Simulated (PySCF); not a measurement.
A side-by-side comparison of computed properties.

First species: (SiH3)2PPF2, F₂H₆P₂Si₂.
Atom-mapped SMILES: `[F:1][P:2]([F:3])[P:4]([SiH3:5])[SiH3:6]` (hydrogens: H7, H8, H9 on Si5; H10, H11, H12 on Si6)

Second species: In(SMe2)Me3, C₅H₁₅InS.
Z-matrix (Å and degrees, PBE0-D3(BJ)/def2-SVP geometry), rows numbered from 1:
```
In
S   1  2.8023
C   2  1.8038  1  100.82
C   2  1.8032  1   99.81  3  -103.24
H   3  1.0991  2  110.72  1   -46.72
H   3  1.0993  2  110.51  1  -169.56
H   3  1.0985  2  106.68  1    71.81
H   4  1.0991  2  110.81  1    46.76
H   4  1.0994  2  110.58  1   169.45
H   4  1.0985  2  106.69  1   -71.81
C   1  2.1908  2   95.98  3    47.25
H  11  1.1020  1  109.15  2   175.07
H  11  1.1019  1  112.16  2    56.78
H  11  1.1011  1  112.40  2   -65.97
C   1  2.1823  2   94.84  3   -72.04
H  15  1.1013  1  110.82  2  -162.40
H  15  1.1010  1  111.28  2    77.70
H  15  1.1011  1  110.69  2   -43.19
C   1  2.1838  2   94.64  3   166.22
H  19  1.1013  1  110.35  2   160.32
H  19  1.1011  1  110.87  2    41.30
H  19  1.1009  1  111.56  2   -79.93
```

Levels: PBE0/def2-SVPD for HOMO energy, LUMO energy, HOMO–LUMO gap and static isotropic polarisability; TDDFT PBE0/def2-SVPD for lowest singlet excitation. Geometries: PBE0-D3(BJ)/def2-SVP. Each structure is a single optimised conformer of the isolated species (atoms past krypton carry core potentials, spin–orbit coupling is left out). Electronic properties by PySCF.

The conformers computed, where there is a choice (atom-mapped SMILES and torsion angles):
- `[F:1][P:2]([F:3])[P:4]([SiH3:5])[SiH3:6]`: F1–P2–P4–Si5 -143°

| property | column X | column Y |
| --- | --- | --- |
| HOMO energy | -7.31 eV | -6.61 eV |
| LUMO energy | -1.18 eV | -0.03 eV |
| HOMO–LUMO gap | 6.13 eV | 6.58 eV |
| lowest singlet excitation | 4.75 eV | 5.64 eV |
| static isotropic polarisability | 112.4 au | 125.4 au |

Question: Which column belongs to which species?

Answer: Column X is the first species and column Y the second. The first has 12 atoms and 82 electrons, the second 22 and 110.

Question: How does each property change from the first species to the second?

Answer: HOMO energy +0.70 eV; LUMO energy +1.15 eV; HOMO–LUMO gap +0.45 eV; lowest singlet excitation +0.89 eV; static isotropic polarisability +13.0 au.

On the first: The polarisability is 16.65 Å³ as a volume (1 au = 0.148185 Å³), or 1.37 au for each of the 82 electrons. No computed singlet falls in the visible range (750 to 380 nm, 1.65 to 3.26 eV); S1 lies 1.49 eV above its blue end.

On the second: The principal polarisabilities are 116.6, 128.4 and 131.2 au; their mean is the isotropic value. No computed singlet falls in the visible range (750 to 380 nm, 1.65 to 3.26 eV); S1 lies 2.38 eV above its blue end. Atoms past krypton carry effective core potentials; spin–orbit coupling is left out.

Cost: of two timed runs behind this (TDDFT PBE0/def2-SVPD; inputs of 12 to 22 atoms), the shorter needed 27 s of wall time and the longer 2 min, on one thread of Arm Neoverse V1 or Intel Xeon Platinum 8259CL. The hosts were shared, so the times are rough.
